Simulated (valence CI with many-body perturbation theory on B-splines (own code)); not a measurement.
**Forbidden lines of Sg+**

Computed by configuration interaction combined with many-body perturbation theory (CI+MBPT): five valence electrons over a frozen Dirac-Fock core [Rn] 5f14, radial functions for each j: 7 s, 7 p, 8 d, 6 f, 4 g, 1 h, with the one-electron correlation potential Σ1 (screened to all orders), the two-electron term Σ2, the three-electron term Σ3, Breit, model QED; selected single and double excitations, second order for the rest, scaled by the run's own slope (own B-spline code, finite nucleus).

With an open or low-lying d shell, typical errors are a few hundred cm⁻¹, and configurations can be misplaced against each other by 1,000 to 3,000. Among the levels kept, up to 1300 cm⁻¹ of a level comes from second order outside the variational space, and about a tenth of that is noise between levels of different J, which matters for small intervals.

Lines 51 to 100 of 119 in falling wavelength, among levels below 38514 cm⁻¹, chosen from the decays that carry over 1 % of a level's rate. Wavelengths and rates use the calculated energies, so an error of 400 cm⁻¹ moves a line at 9784 Å by 3.9 % and its rate by three times that or more. Electric multipoles are in the length gauge, E1 and E2 with the static RPA response of the core. S is in atomic units (e²a₀⁴ for E2 and M2, e²a₀⁶ for E3), for M1 in squared Bohr magnetons. Weak lines are less certain than strong ones. Lines between different terms over intervals too small for the method are left out, as are lines whose strength nearly cancels.

Levels are named by their leading jj configuration (3d3/2^4 stands for four electrons in 3d with j = 3/2), which in mixed levels can hold well under half, so a name can repeat and another be missing. Letters in brackets count levels of one name in rising energy.

| λ vac (Å) | Upper | Lower | Type | A (s⁻¹) | S (a.u.) |
| --- | --- | --- | --- | --- | --- |
| 9784 | (6d3/2^2 6d5/2^2 7s) J=9/2 [a] | (6d3/2^2 6d5/2^2 7s) J=7/2 [a] | M1 | 2.68e-01 | 9.29e-02 |
| 9766 | (6d3/2 6d5/2^2 7s^2) J=5/2 [c] | (6d3/2^2 6d5/2^2 7s) J=5/2 [a] | M1 | 2.68e+00 | 5.56e-01 |
| 9646 | (6d3/2^2 6d5/2^2 7s) J=7/2 [a] | (6d3/2^2 6d5/2 7s^2) J=5/2 | M1 | 5.34e-01 | 1.42e-01 |
| 9285 | (6d3/2 6d5/2^2 7s^2) J=5/2 [b] | (6d3/2^2 6d5/2 7s^2) J=7/2 | M1 | 3.54e+00 | 6.30e-01 |
| 9236 | (6d3/2^3 6d5/2 7s) J=7/2 | (6d3/2^2 6d5/2^2 7s) J=5/2 [a] | M1 | 5.48e-01 | 1.28e-01 |
| 9052 | (6d3/2^2 6d5/2^2 7s) J=5/2 [b] | (6d3/2^2 6d5/2^2 7s) J=7/2 [a] | M1 | 1.21e+00 | 2.00e-01 |
| 8817 | (6d3/2^2 6d5/2^2 7s) J=5/2 [b] | (6d3/2 6d5/2^2 7s^2) J=5/2 [a] | M1 | 2.53e+00 | 3.85e-01 |
| 8620 | (6d3/2 6d5/2^2 7s^2) J=9/2 | (6d3/2^2 6d5/2 7s^2) J=7/2 | M1 | 5.62e+00 | 1.34e+00 |
| 8329 | (6d3/2 6d5/2^2 7s^2) J=3/2 [a] | (6d3/2^2 6d5/2 7s^2) J=3/2 | M1 | 1.03e+01 | 8.79e-01 |
| 8327 | (6d5/2^3 7s^2) J=9/2 | (6d3/2 6d5/2^2 7s^2) J=7/2 [a] | M1 | 1.62e+01 | 3.47e+00 |
| 8275 | (6d3/2 6d5/2^2 7s^2) J=5/2 [c] | (6d3/2^3 6d5/2 7s) J=3/2 [a] | M1 | 3.47e-01 | 4.37e-02 |
| 8233 | (6d3/2 6d5/2^2 7s^2) J=5/2 [a] | (6d3/2^4 7s) J=1/2 [a] | E2 | 5.27e-02 | 1.07e+01 |
| 8200 | (6d3/2 6d5/2^2 7s^2) J=7/2 [a] | (6d3/2^2 6d5/2 7s^2) J=5/2 | M1 | 1.95e+01 | 3.19e+00 |
| 8151 | (6d3/2^3 6d5/2 7s) J=7/2 | (6d3/2^2 6d5/2 7s^2) J=9/2 | M1 | 3.73e-01 | 5.99e-02 |
| 8081 | (6d3/2^4 7s) J=1/2 [b] | (6d3/2^2 6d5/2 7s^2) J=1/2 | M1 | 4.27e+00 | 1.67e-01 |
| 7935 | (6d3/2 6d5/2^2 7s^2) J=7/2 [b] | (6d3/2^2 6d5/2^2 7s) J=5/2 [a] | M1 | 8.02e-01 | 1.19e-01 |
| 7874 | (6d3/2^4 7s) J=1/2 [b] | (6d3/2^3 6d5/2 7s) J=3/2 [a] | M1 | 6.04e+00 | 2.19e-01 |
| 7845 | (6d3/2^3 6d5/2 7s) J=3/2 [a] | (6d3/2^3 7s^2) J=3/2 | M1 | 5.40e+00 | 3.87e-01 |
| 7831 | (6d3/2^2 6d5/2^2 7s) J=11/2 | (6d3/2^3 6d5/2 7s) J=9/2 | M1 | 1.95e+00 | 4.17e-01 |
| 7775 | (6d3/2^3 6d5/2 7s) J=3/2 [b] | (6d3/2^2 6d5/2^2 7s) J=5/2 [a] | M1 | 2.64e+00 | 1.84e-01 |
| 7775 | (6d5/2^3 7s^2) J=9/2 | (6d3/2^3 6d5/2 7s) J=9/2 | M1 | 1.70e+00 | 2.96e-01 |
| 7650 | (6d3/2^2 6d5/2 7s^2) J=1/2 | (6d3/2^3 7s^2) J=3/2 | M1 | 2.24e+00 | 7.45e-02 |
| 7518 | (6d3/2 6d5/2^2 7s^2) J=5/2 [b] | (6d3/2^2 6d5/2 7s^2) J=3/2 | M1 | 2.43e+00 | 2.30e-01 |
| 7357 | (6d3/2 6d5/2^2 7s^2) J=3/2 [a] | (6d3/2^2 6d5/2 7s^2) J=5/2 | M1 | 1.20e+01 | 7.09e-01 |
| 7294 | (6d3/2 6d5/2^2 7s^2) J=5/2 [c] | (6d3/2^2 6d5/2 7s^2) J=7/2 | M1 | 2.08e+00 | 1.79e-01 |
| 7232 | (6d3/2^2 6d5/2^2 7s) J=5/2 [b] | (6d3/2^2 6d5/2^2 7s) J=5/2 [a] | M1 | 1.43e+00 | 1.20e-01 |
| 7121 | (6d3/2 6d5/2^2 7s^2) J=7/2 [b] | (6d3/2^2 6d5/2 7s^2) J=9/2 | M1 | 2.68e+00 | 2.87e-01 |
| 6994 | (6d3/2^3 6d5/2 7s) J=7/2 | (6d3/2^2 6d5/2 7s^2) J=7/2 | M1 | 3.15e+00 | 3.20e-01 |
| 6925 | (6d3/2^2 6d5/2^2 7s) J=9/2 [a] | (6d3/2^2 6d5/2 7s^2) J=9/2 | M1 | 4.39e+00 | 5.40e-01 |
| 6853 | (6d3/2^2 6d5/2^2 7s) J=5/2 [a] | (6d3/2^3 7s^2) J=3/2 | M1 | 1.14e+00 | 8.16e-02 |
| 6800 | (6d3/2^3 6d5/2 7s) J=3/2 [b] | (6d3/2^3 6d5/2 7s) J=3/2 [a] | M1 | 2.60e+00 | 1.21e-01 |
| 6755 | (6d3/2 6d5/2^2 7s^2) J=11/2 | (6d3/2^2 6d5/2 7s^2) J=9/2 | M1 | 6.21e+00 | 8.52e-01 |
| 6717 | (6d3/2 6d5/2^2 7s^2) J=5/2 [b] | (6d3/2^2 6d5/2 7s^2) J=5/2 | M1 | 9.80e-01 | 6.61e-02 |
| 6383 | (6d3/2 6d5/2^2 7s^2) J=3/2 [a] | (6d3/2^4 7s) J=1/2 [a] | M1 | 1.12e+00 | 4.33e-02 |
| 6381 | (6d3/2^2 6d5/2^2 7s) J=5/2 [b] | (6d3/2^3 6d5/2 7s) J=3/2 [a] | M1 | 1.06e+00 | 6.14e-02 |
| 6222 | (6d3/2 6d5/2^2 7s^2) J=7/2 [b] | (6d3/2^2 6d5/2 7s^2) J=7/2 | M1 | 2.46e+00 | 1.75e-01 |
| 6157 | (6d3/2 6d5/2^2 7s^2) J=5/2 [c] | (6d3/2^2 6d5/2 7s^2) J=3/2 | M1 | 3.49e+00 | 1.81e-01 |
| 6072 | (6d3/2^2 6d5/2^2 7s) J=9/2 [a] | (6d3/2^2 6d5/2 7s^2) J=7/2 | M1 | 1.25e+00 | 1.04e-01 |
| 6017 | (6d3/2 6d5/2^2 7s^2) J=1/2 | (6d3/2^4 7s) J=1/2 [a] | M1 | 1.67e+01 | 2.69e-01 |
| 5932 | (6d3/2^4 7s) J=1/2 [b] | (6d3/2^2 6d5/2 7s^2) J=3/2 | M1 | 1.60e+01 | 2.48e-01 |
| 5856 | (6d3/2 6d5/2^2 7s^2) J=5/2 [a] | (6d3/2^3 7s^2) J=3/2 | M1 | 7.16e-02 | 3.20e-03 |
| 5781 | (6d3/2^2 6d5/2^2 7s) J=5/2 [b] | (6d3/2^2 6d5/2 7s^2) J=7/2 | M1 | 7.38e-01 | 3.17e-02 |
| 5757 | (6d3/2^2 6d5/2^2 7s) J=7/2 [a] | (6d3/2^3 7s^2) J=3/2 | E2 | 7.74e-02 | 3.50e+00 |
| 5609 | (6d3/2 6d5/2^2 7s^2) J=5/2 [c] | (6d3/2^2 6d5/2 7s^2) J=5/2 | M1 | 3.26e-01 | 1.28e-02 |
| 5566 | (6d3/2^2 6d5/2^2 7s) J=11/2 | (6d3/2^2 6d5/2 7s^2) J=9/2 | M1 | 1.02e+00 | 7.79e-02 |
| 5430 | (6d3/2^3 6d5/2 7s) J=7/2 | (6d3/2^2 6d5/2 7s^2) J=5/2 | M1 | 3.72e+00 | 1.77e-01 |
| 5375 | (6d3/2 6d5/2^2 7s^2) J=7/2 [b] | (6d3/2^2 6d5/2 7s^2) J=3/2 | E2 | 5.48e-01 | 1.75e+01 |
| 5301 | (6d3/2^3 6d5/2 7s) J=3/2 [b] | (6d3/2^2 6d5/2 7s^2) J=3/2 | M1 | 3.83e-01 | 8.46e-03 |
| 5209 | (6d3/2 6d5/2^2 7s^2) J=7/2 [a] | (6d3/2^3 7s^2) J=3/2 | E2 | 2.69e-01 | 7.37e+00 |
| 5043 | (6d3/2^2 6d5/2^2 7s) J=5/2 [b] | (6d3/2^2 6d5/2 7s^2) J=3/2 | M1 | 7.57e-01 | 2.16e-02 |

Run time: the run behind this needed 15 min of wall time on one thread of Intel Xeon at 2.3 GHz. The host was shared with other jobs, which can slow a run.
